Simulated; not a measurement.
Reactions of C₄H₈Si (`C=C1CC1[SiH3]`).

Isolated molecules relaxed with PBE0-D4/def2-TZVP; ΔE leaves out vibrations. CCSD(T)/CBS is the MP2 limit (def2-TZVPP, def2-QZVPP) plus CCSD(T) − MP2 in def2-TZVPP, frozen cores. DFT in def2-TZVPP. B3LYP here is the variant with VWN-RPA as its local correlation; programs differ in this. def2 core potentials past Kr. For Ge, Sn outer-core shells are correlated without core-valence functions, which leaves a few kJ/mol of doubt a bond. Scalar relativity is left out up to krypton. One conformer a species, not always the lowest.

| reaction | CCSD(T)/CBS(def2) (kcal/mol) |
| --- | --- |
| `C=C1CC1[SiH3]` + `OP[SiH3]` → `OP([SiH3])[SiH3]` + `C=C1CC1` | -2.9 |
| `C=C1CC1[SiH3]` + `[OH][Sn][OH]` → `[OH][Sn][O][SiH3]` + `C=C1CC1` | ? |
| `C=C1CC1[SiH3]` + `CO[SiH](O)F` → `CO[SiH](F)O[SiH3]` + `C=C1CC1` | -23.3 |
| `C=C1CC1[SiH3]` + `C[O][GeH]([OH])[Cl]` → `C[O][GeH]([Cl])[O][SiH3]` + `C=C1CC1` | -22.8 |
| `C=C1CC1[SiH3]` + `C[SiH](O)F` → `C[SiH](O)[SiH3]` + `C=C1CC1F` | 64.2 |
| `C=C1CC1[SiH3]` + `C[SiH2][NH][GeH3]` → `[SiH3][SiH2][NH][GeH3]` + `C=C1CC1C` | 11.3 |
| `C=C1CC1[SiH3]` + `O[BH][AlH2]` → `[AlH2][BH]O[SiH3]` + `C=C1CC1` | ? |
| `C=C1CC1[SiH3]` + `C[SiH](O)O` → `C[SiH](O)O[SiH3]` + `C=C1CC1` | -23.3 |

Task: Fill in the missing values. (Best estimate.)

Result: the program gave: `C=C1CC1[SiH3]` + `[OH][Sn][OH]` → `[OH][Sn][O][SiH3]` + `C=C1CC1`: -23.8 kcal/mol; `C=C1CC1[SiH3]` + `O[BH][AlH2]` → `[AlH2][BH]O[SiH3]` + `C=C1CC1`: -17.7 kcal/mol.

Largest T1 diagnostic: 0.018, for `[OH][Sn][OH]`.

Wall-clock times of runs on species here (5 to 13 atoms): PBE0-D4/def2-TZVPP single point (20 runs), 0.7 to 8 s each on 2 to 4 threads, plus one NVIDIA H100 GPU for 3 of the runs; PBE0-D4/def2-TZVP vibrational analysis (15 runs), 17 s to 4.7 min each on 2 to 4 threads. They ran on various AMD EPYC, Arm Neoverse and Intel Xeon processors (where recorded). Some hosts and some GPUs were shared, and the program was a development build.
